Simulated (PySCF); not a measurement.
Spectroscopy problems

PySCF calculation with shielding tensors at PBE0/pcSseg-1 (GIAO) and geometry from PBE0-D3(BJ)/def2-SVP; rapidly exchanging positions averaged, no solvent model, non-relativistic Hamiltonian, single conformer.

Chemical shifts δ = σref − σ; 1H (σ = 31.27 ppm) and 13C (σ = 184.41 ppm) against TMS, all at this level. Where no couplings were computed, multiplicities follow the n + 1 count of equivalent neighbours, and m marks all less simple cases (inequivalent or close neighbours, rings, F or P nearby). Shifts are as computed. Against solution values, carbons near 30 ppm lie about +2 ppm off and those near 130 ppm about +5 ppm. Of 1211 compounds with measured shifts, 218 miss one by over three times the rms of a fit or turn the order of signals round; such compounds aren't used in these exercises. OH and NH positions are gas-phase values without hydrogen bonding to other molecules.

Task: C$_{9}$H$_{9}$N. 1H NMR (300 MHz, computed): δ 6.83 (d, 1H), 6.46 (d, 1H), 6.14 (m, 1H), 6.12 (m, 1H), 6.07 (s, 1H), 3.25 (q, 1H), 1.39 (d, 3H). 13C{1H} NMR (computed): δ 158.6 (C), 152.7 (C), 139.8 (CH), 135.3 (CH2), 133.4 (CH), 126.4 (CH), 125.6 (C), 28.3 (CH), 22.5 (CH3). What is it?

Result: `C1(=C)C=CC([C@@H](C)C#N)=C1`. Rings plus π bonds: 6 (1 ring in the answer). 9 carbon signals for 9 carbons: no two carbons are equivalent. Carbon types of the structure: 3 × C, 4 × CH, 1 × CH2, 1 × CH3, which accounts for all hydrogens. δC 158.6, 152.7: fully substituted alkene carbon; the olefinic region. δC 139.8, 133.4, 126.4: alkene CH; an sp2 carbon of a C=C bond. δC 135.3: terminal =CH2 carbon; an sp2 carbon of a C=C bond. δC 125.6: nitrile carbon; this is the usual window of a C≡N carbon, which has no attached hydrogen.

The shifts were computed for this structure.

Task: C$_{9}$H$_{9}$N. 1H NMR (300 MHz, computed): δ 7.78 (d, 1H), 7.32 (m, 1H), 7.27 (m, 1H), 7.27 (m, 1H), 7.04 (br s, 1H), 6.83 (s, 1H), 2.44 (s, 3H). 13C{1H} NMR (computed): δ 138.8 (C), 131.8 (C), 127.3 (CH), 124.7 (CH), 124.3 (CH), 124.2 (CH), 116.2 (C), 114.0 (CH), 12.0 (CH3). Give a structure.

Result: SMILES Cc1c[nH]c2ccccc12. Rings plus π bonds: 6 (2 rings in the answer). 9 carbon signals for 9 carbons: no two carbons are equivalent. Carbon types of the structure: 3 × C, 5 × CH, 1 × CH3, leaving 1 H on heteroatoms. δC 138.8, 131.8: ring-fusion aromatic carbon. δC 127.3, 124.3, 124.2, 114.0: aromatic CH. δC 124.7: aromatic CH next to a ring nitrogen. δC 116.2: substituted aromatic carbon.

This is the structure that produced the data.

Run times: two timed runs behind this (PBE0/pcSseg-1 NMR shielding; inputs of 19 atoms) took 40 s of wall time each, on one thread of Intel Xeon Platinum 8375C (where recorded). Some hosts were shared with other jobs, which can slow a run.
